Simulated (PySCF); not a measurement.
# Yb(OCH3)2 at several levels of theory

Computed with PySCF 2.14.0 (density fitting, no spin-orbit coupling) at the geometry relaxed with PBE0:

```xyz
11
Yb(OCH3)2 (singlet in the valence; each metal's 4f electrons, 14 of them, lie in its core potential, out of spins and levels)
Yb    0.0000    0.0000    0.1169
O     2.0647    0.0000    0.6355
C     3.3603    0.0000    1.0819
H     4.1035    0.0000    0.2535
H     3.6050    0.8874    1.7071
H     3.6050   -0.8874    1.7071
O    -2.0647    0.0000    0.6355
C    -3.3603    0.0000    1.0819
H    -4.1035    0.0000    0.2535
H    -3.6050   -0.8874    1.7071
H    -3.6050    0.8874    1.7071
```

```json
{"level": "PBE0", "basis": "Yb lcecp-0-SVP with ECP60, O def2-SVP, C def2-SVP, H def2-SVP", "state": "singlet", "HOMO (eV)": "–", "gap (eV)": "–", "charge on Yb1 (e)": "0.97", "population of f-type functions on Yb1 (polarisation alone where 4f lies in the core)": "0.02", "dipole about the centre of mass (D)": "2.81", "largest force component (eV/Å)": "0.01"}
{"level": "TPSSh", "basis": "the same", "state": "singlet", "HOMO (eV)": "–", "gap (eV)": "–", "charge on Yb1 (e)": "0.93", "population of f-type functions on Yb1 (polarisation alone where 4f lies in the core)": "0.02", "dipole about the centre of mass (D)": "2.78", "largest force component (eV/Å)": "0.42"}
{"level": "PBE0", "basis": "Yb lcecp-0-TZVP with ECP60, O def2-TZVP, C def2-TZVP, H def2-TZVP", "state": "singlet", "HOMO (eV)": "–", "gap (eV)": "–", "charge on Yb1 (e)": "1.27", "population of f-type functions on Yb1 (polarisation alone where 4f lies in the core)": "0.03", "dipole about the centre of mass (D)": "2.92", "largest force component (eV/Å)": "0.55"}
```

In the lcecp rows the 4f levels are missing from HOMO and gap, and the state counts the valence alone.

Charges are Mulliken's, which hang on the basis. The relaxation used the grid (50, 194), these runs (75, 302) or, all-electron (x2c bases, spin-free X2C Hamiltonian), (99, 590).

Question: What does M06-L with Yb lcecp-0-SVP with ECP60, O def2-SVP, C def2-SVP, H def2-SVP give here?

Answer: state singlet, charge on Yb1 (e) 1.04, population of f-type functions on Yb1 (polarisation alone where 4f lies in the core) 0.01, dipole about the centre of mass (D) 2.91, largest force component (eV/Å) 0.29. Time: 13 s on 2 threads of Arm Neoverse V1, with other jobs on the host, from an already converged density.

An lcecp potential fixes the number of 4f electrons, so in runs with it no electron can move into or out of that shell.
